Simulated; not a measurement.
Neutral moscovium, 115 electrons, occupied as [Rn] 5f14 6d10 7s2 7p1 7d2 (a chosen configuration; the ground configuration is not known).

All-electron calculation, scalar-relativistic Kohn-Sham, LDA (Slater exchange, Perdew-Wang correlation), spin-polarised, spherical densities, finite nucleus; open shells are filled with parallel spins first (spin-orbit coupling, left out, can overturn this in heavy ions); Fermi nuclear charge, rms radius 6.1 fm (estimated from 0.836 A^(1/3) + 0.57 fm). Program: a radial shooting solver on a logarithmic mesh with Libxc functionals.

Energy parts (Ry):
part                        energy
total                 -100804.2597
kinetic                136722.1322
electron-nucleus      -271586.9716
Hartree                 35450.1243
exchange-correlation    -1389.5446

Orbitals (lengths in bohr, moments of r in powers of bohr; <r^-3> diverges for s and p1/2):
| orbital | occ. | eigenvalue (Ry) | <r^-3> | <r^2> |
|---|---|---|---|---|
| 1s up | 1 | -15192.86 | - | 0.0001277 |
| 1s down | 1 | -15192.85 | - | 0.0001277 |
| 2s up | 1 | -3136.132 | - | 0.001849 |
| 2s down | 1 | -3136.131 | - | 0.001849 |
| 2p up | 3 | -2309.332 | 132300 | 0.001989 |
| 2p down | 3 | -2309.331 | 132300 | 0.001989 |
| 3s up | 1 | -846.8183 | - | 0.01211 |
| 3s down | 1 | -846.8177 | - | 0.01211 |
| 3p up | 3 | -627.1496 | 35230 | 0.01491 |
| 3p down | 3 | -627.1490 | 35230 | 0.01491 |
| 3d up | 5 | -501.1445 | 2963 | 0.01282 |
| 3d down | 5 | -501.1439 | 2963 | 0.01282 |
| 4s up | 1 | -245.8333 | - | 0.05404 |
| 4s down | 1 | -245.8325 | - | 0.05404 |
| 4p up | 3 | -174.8451 | 10350 | 0.06984 |
| 4p down | 3 | -174.8443 | 10350 | 0.06984 |
| 4d up | 5 | -127.0017 | 823.7 | 0.07545 |
| 4d down | 5 | -127.0009 | 823.7 | 0.07545 |
| 4f up | 7 | -83.57235 | 193.4 | 0.06768 |
| 4f down | 7 | -83.57160 | 193.4 | 0.06768 |
| 5s up | 1 | -66.20103 | - | 0.2059 |
| 5s down | 1 | -66.19970 | - | 0.2059 |
| 5p up | 3 | -42.32649 | 3034 | 0.2809 |
| 5p down | 3 | -42.32512 | 3034 | 0.2809 |
| 5d up | 5 | -24.69878 | 215.1 | 0.3579 |
| 5d down | 5 | -24.69714 | 215.2 | 0.3579 |
| 5f up | 7 | -8.71156 | 38.25 | 0.4975 |
| 5f down | 7 | -8.70937 | 38.26 | 0.4975 |
| 6s up | 1 | -13.47933 | - | 0.8251 |
| 6s down | 1 | -13.47578 | - | 0.8250 |
| 6p up | 3 | -6.80791 | 655.5 | 1.294 |
| 6p down | 3 | -6.80346 | 655.8 | 1.293 |
| 6d up | 5 | -2.08060 | 30.18 | 2.435 |
| 6d down | 5 | -2.06752 | 30.44 | 2.408 |
| 7s up | 1 | -1.82105 | - | 4.542 |
| 7s down | 1 | -1.78513 | - | 4.459 |
| 7p up | 1 | -0.68000 | 68.31 | 9.817 |
| 7p down | 0 | -0.60997 | 71.94 | 9.571 |
| 7d up | 2 | -0.10159 | 1.033 | 42.70 |
| 7d down | 0 | -0.03991 | 0.6452 | 66.98 |

The highest occupied level is 7d up at -1.382 eV. The configuration is held as typed, so some empty levels lie below it. Summed over all electrons, <r^2> = 153.0 bohr^2, which gives a Langevin (diamagnetic) susceptibility term of -121 x 10^-6 cm^3/mol. Spin moment in Bohr magnetons: 3. The spin density at the nucleus is -87.04 e/bohr^3 (1s -1.93, 2s 0.42, 3s 0.45, 4s 0.11, 5s 0.02, 6s -2.14, 7s -83.98). The electron density at the nucleus is 5.357e+07 e/bohr^3 (large components only).

Run time: the calculation behind this took 0.5 s of wall time on one thread (processor not recorded).
